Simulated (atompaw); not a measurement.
**Pseudopotential generation for Ag (Z = 47): PAW (atompaw), PBE, scalar-relativistic.**

The input file (atompaw 4.2.0.5):

```
Ag 47
GGA-PBE scalarrelativistic loggrid 1500 logderivrange -3 5 201
5 5 4 0 0 0
5 0 0.5
5 1 0.5
0 0 0
c
c
c
c
v
c
c
c
v
c
v
2
3.00 2.55 2.10 2.50
y
0.25
n
y
1.35
n
y
-0.25
n
bloechl besselshape
bessel
PWSCFOUT
UPFDX 0.0125d0 UPFXMIN -7.d0 UPFZMESH 47.d0
END
```

Command:

```bash
atompaw < Ag.input > Ag.log
```

The program printed (summary file):

```
Completed calculations for Ag (AE)

 Exchange-correlation type: GGA, Perdew-Burke-Ernzerhof

 Radial integration grid is logarithmic
 r0 =   1.8425370E-04 h =   8.6599239E-03   n =      1500 rmax =   8.0000000E+01

 Scalar relativistic calculation

 AEatom converged in  34 iterations
   nz     =  47.00
   delta  =       3.473889910357E-15

 All Electron Orbital energies:
  n  l      occupancy      energy
  1  0      2.0000000E+00 -1.8618321E+03
  2  0      2.0000000E+00 -2.7419150E+02
  3  0      2.0000000E+00 -5.0329495E+01
  4  0      2.0000000E+00 -7.0658120E+00
  5  0      5.0000000E-01 -3.7823568E-01
  2  1      6.0000000E+00 -2.4594500E+02
  3  1      6.0000000E+00 -4.1052170E+01
  4  1      6.0000000E+00 -4.3849154E+00
  5  1      5.0000000E-01 -9.3500499E-02
  3  2      1.0000000E+01 -2.6424565E+01
  4  2      1.0000000E+01 -6.2575724E-01

 Total energy
   Total                    :   -10631.93158707741350

 ---
 Completed calculations for Ag (SC)

 Exchange-correlation type: GGA, Perdew-Burke-Ernzerhof

 Radial integration grid is logarithmic
 r0 =   1.8425370E-04 h =   8.6599239E-03   n =      1500 rmax =   8.0000000E+01

 Scalar relativistic calculation

 SCatom converged in   4 iterations
   nz     =  47.00
   delta  =       4.298033324551E-15

 Valence Electron Orbital energies:
  n  l      occupancy      energy
   5  0      5.0000000E-01 -3.7823568E-01
   5  1      5.0000000E-01 -9.3500500E-02
   4  2      1.0000000E+01 -6.2575724E-01

 Total energy
   Total                    :   -10631.93158707811926
   Valence                  :     -355.01560275585678

 PAW parameters:
       lmax =            2
         rc =    3.0037348071177075
        irc =         1121
   rc_shape =    2.5701582501582094
    rc_vloc =    2.1059642186491430
    rc_core =    2.5042413000790416
   Vloc: truncated form - Vps(r)=A.sin(qr)/r for r<rc
   Projector type: Bloechl + Gram-Schmidt ortho.
   Bessel compensation charge shape zeroed at   2.5702E+00

 Number of basis functions     6
 No.   n  nodes  l      Energy         Cp coeff         Occ
  1    5    4    0   -0.3782357E+00 -0.3808552E+01  0.5000000E+00
  2  999    5    0    0.2500000E+00  0.3561671E+01  0.0000000E+00
  3    5    3    1   -0.9350050E-01 -0.3857406E+01  0.5000000E+00
  4  999    4    1    0.1350000E+01  0.7431053E+01  0.0000000E+00
  5    4    1    2   -0.6257572E+00  0.7063717E+01  0.1000000E+02
  6  999    2    2   -0.2500000E+00  0.8624925E+01  0.0000000E+00

 Eigenvalues of overlap operator (in the basis of projectors):
    1        6.87227955E-03
    2        1.56639926E-02
    3        5.01688651E-01
    4        8.96619135E-01
    5        6.76311704E+00
    6        9.91006024E+00

 Orbital leakage outside PAW augmentation regions
   orb  is_core?  %out_of_sphere
   1 0    T           0.00
   2 0    T           0.00
   3 0    T           0.00
   4 0    T           0.00
   5 0    F          46.22
   2 1    T           0.00
   3 1    T           0.00
   4 1    T           0.03
   5 1    F          82.52
   3 2    T           0.00
   4 2    F           3.12

 Summary of PAW energies
   Total valence energy     :   -355.01560528709433
   Smooth energy            :     15.91366850258238
   One center               :   -370.92927378967670
   Smooth kinetic           :     14.02012820559374
   Vloc energy              :      1.22711526018129
   Smooth exch-corr         :     -3.51335448117370
   One-center xc            :   -294.58482075867857
```

The run took about 5.9 s on one core of a shared server CPU.
